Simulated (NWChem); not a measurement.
|  | SMILES | formula | geometry optimised at |
|---|---|---|---|
| A | [Cl][Be][OH] | BeHOCl | PBE0-D3(BJ)/def2-TZVP |
| B | [Be]([O][SiH3])[F] | BeSiH3OF | PBE-D3(BJ)/def2-SVP |
| C | C[S][Be][Br] | CH3BeBrS | B3LYP/6-31G* (spherical d) |
| D | C#C/C=C(/F)C#N | C5H2FN | PBE-D3(BJ)/def2-SVP |

Question: Rank by dipole moment, lowest first, as NWChem gives it at N12/6-31G*. Flexible species stand in one conformer each, which need not be the lowest.

Answer: B (1.15 D), C (1.87 D), A (2.34 D), D (3.19 D)
